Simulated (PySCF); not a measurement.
The aim was a calculation of F$_{3}$OTa, charge +1, doublet, geometry from GFN2-xTB (such geometries of metal compounds can be far from the true shape) (the multiplicity is a formal guess) (core potentials on Ta) with TPSS/def2-SVP run with PySCF.

PySCF was given this input:
```python
from pyscf import gto, scf, dft

mol = gto.M(
    atom='''
Ta
O  1 1.796662
F  1 1.802046 2 109.571199
F  1 1.802046 2 109.571199 3 -120.000000
F  1 1.802046 2 109.571199 3 120.000000
''',
    basis='def2-svp',
    ecp={'Ta': 'def2-svp'},
    charge=1,
    spin=1,
    verbose=3,
)

mf = dft.UKS(mol)
mf.func = 'tpss'
mf.kernel()
```

The log (banner, timings and long lists left out):

```
<class 'pyscf.dft.uks.UKS'> does not have attributes  func

converged SCF energy = -428.79826706325  <S^2> = 0.75397539  2S+1 = 2.0039714
```

Task: Find the mistake and give the fix.

Result: The functional was set on a name that is no attribute, so the default LDA ran. The run ends without an error, but with the wrong result: -428.79827 Eh against -431.36709 Eh for the correct input (2.57 Eh). Signs: functional in use LDA,VWN in place of tpss. Mend: mf.xc.
```diff
 mf = dft.UKS(mol)
-mf.func = 'tpss'
+mf.xc = 'tpss'
 mf.kernel()
```
